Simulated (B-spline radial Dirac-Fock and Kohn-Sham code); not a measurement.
**Elastic scattering of 2 keV electrons by the free berkelium atom**

The computed values come from a radial finite-basis atomic code: relativistic (Dirac) partial waves in the static field of the Dirac-Fock atom with Furness-McCarthy exchange, without polarisation or absorption potentials.

Input file task.json (cfg lists n, l and occupation; rrms is the nuclear radius in fm):

```json
{"items": [{
  "Z": 97,
  "q": 0,
  "cfg": [[1, 0, 2], [2, 0, 2], [2, 1, 6], [3, 0, 2], [3, 1, 6], [3, 2, 10], [4, 0, 2], [4, 1, 6], [4, 2, 10], [4, 3, 14], [5, 0, 2], [5, 1, 6], [5, 2, 10], [5, 3, 9], [6, 0, 2], [6, 1, 6], [7, 0, 2]],
  "A": 247,
  "rrms": 5.8153,
  "do": "elastic",
  "energies": [[2000, 0]],
  "theta": [0, 1, 2, 3, 5, 7, 10, 15, 20, 25, 30, 40, 50, 60, 70, 80, 90, 100, 110, 120, 130, 140, 150, 160, 170, 180]
}]}
```

Run with: `python xray2_run.py task.json out`

| θ (°) | dσ/dΩ (a₀²/sr) | Sherman function |
| --- | --- | --- |
| 0 | 385 | 0.000 |
| 1 | 345 | 0.000 |
| 2 | 257 | 0.000 |
| 3 | 172 | 0.000 |
| 5 | 73.6 | -0.001 |
| 7 | 35.2 | -0.001 |
| 10 | 13.5 | -0.002 |
| 15 | 4.04 | 0.000 |
| 20 | 1.90 | 0.012 |
| 25 | 1.08 | 0.024 |
| 30 | 0.680 | 0.024 |
| 40 | 0.304 | -0.045 |
| 50 | 0.168 | -0.110 |
| 60 | 0.129 | 0.018 |
| 70 | 0.107 | 0.187 |
| 80 | 0.0624 | 0.263 |
| 90 | 0.0222 | -0.075 |
| 100 | 0.0366 | -0.416 |
| 110 | 0.0977 | -0.130 |
| 120 | 0.126 | 0.002 |
| 130 | 0.0711 | 0.115 |
| 140 | 0.00342 | 0.332 |
| 150 | 0.0735 | -0.218 |
| 160 | 0.341 | -0.081 |
| 170 | 0.669 | -0.032 |
| 180 | 0.817 | 0.000 |

The total elastic cross section is 9.42 a₀², the first transport cross section 1.52 a₀² and the second, weighted with (3/2) sin²θ, 1.49 a₀². The mean deflection is ⟨1 − cos θ⟩ = 0.161, and 6.8 % of the collisions scatter beyond 90°.

On this grid of angles the cross section has minima near 90°, 140°.

Phase shifts modulo π (rad) for κ = −1 to −5: 1.535, -0.695, 0.501, -1.330, 0.292.
